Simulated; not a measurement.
The numbers below are computed, except where a source is named.
Species: the dubnium ion Db+. Configuration: [Rn] 5f14 6d2 7s2.

Level of theory: Dirac Kohn-Sham, LDA (Slater exchange, Perdew-Wang correlation), spin-unpolarised, spherical densities, finite nucleus; open shells are shared between the two j in proportion to 2j + 1; Fermi nuclear charge, rms radius 5.96 fm (estimated from 0.836 A^(1/3) + 0.57 fm) (a radial shooting solver on a logarithmic mesh with Libxc functionals).

Energy parts (eV):
part                       energy
total                 -1080289.15
kinetic                1444197.58
electron-nucleus      -2901223.27
Hartree                 393000.76
exchange-correlation    -16264.22

Orbitals (lengths in bohr, moments of r in powers of bohr):
orbital,occ.,eigenvalue (eV),<r^2>
1s1/2,2,-160970.0,0.0001761
2s1/2,2,-31723.79,0.002531
2p1/2,2,-30812.56,0.001675
2p3/2,4,-23249.16,0.002826
3s1/2,2,-8340.522,0.01654
3p1/2,2,-7904.815,0.01458
3p3/2,4,-6103.513,0.02057
3d3/2,4,-5416.763,0.01517
3d5/2,6,-5084.935,0.01671
4s1/2,2,-2291.557,0.07488
4p1/2,2,-2083.821,0.07323
4p3/2,4,-1584.028,0.09817
4d3/2,4,-1257.123,0.09441
4d5/2,6,-1171.253,0.1018
4f5/2,6,-740.2866,0.08965
4f7/2,8,-715.7562,0.09296
5s1/2,2,-556.0715,0.2980
5p1/2,2,-466.9413,0.3134
5p3/2,4,-331.0120,0.4206
5d3/2,4,-200.7206,0.4942
5d5/2,6,-180.9282,0.5364
5f5/2,6,-33.8499,0.9410
5f7/2,8,-30.5048,1.001
6s1/2,2,-92.2350,1.383
6p1/2,2,-63.8466,1.667
6p3/2,4,-40.9717,2.477
6d3/2,0.8,-11.7820,5.610
6d5/2,1.2,-10.4168,6.470
6f5/2,0,-0.9850,203.0
6f7/2,0,-0.9838,204.1
7s1/2,2,-13.6227,9.390
7p1/2,0,-8.4637,13.99
7p3/2,0,-6.3350,20.27

The highest occupied level is 6d5/2 at -10.417 eV. Summed over all electrons, <r^2> = 72.09 bohr^2, which gives a Langevin (diamagnetic) susceptibility term of -57.1 x 10^-6 cm^3/mol.

Cost: the calculation behind this took 0.21 s of wall time on one thread (processor not recorded).
